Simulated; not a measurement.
Harmonic frequencies (cm⁻¹) at PBE0-D4/def2-TZVP from the program: 96, 122, 161, 212, 270, 475, 545, 626, 650, 810, 836, 872, 877, 938, 1031, 1105, 1256, 1403, 1841, 2156, 2187, 2198, 2886, 3093.

Each molecule was computed in one conformer, which needn't be the lowest.

(1) Which molecule is it?
A. `O=C[CH](Cl)[GeH3]`
B. `ClC1[CH2][GeH2][O]1`
C. `O=[C]1C[CH2][AlH]1`
D. `Cl[C]1([GeH3])CO1`

Results:

(1) A.

Wall-clock times of runs on species here: PBE0-D4/def2-TZVP vibrational analysis (4 runs), 3.2 to 4 min each. They ran on 2 to 4 threads of various Arm Neoverse and Intel Xeon processors. Shared hosts; development build.
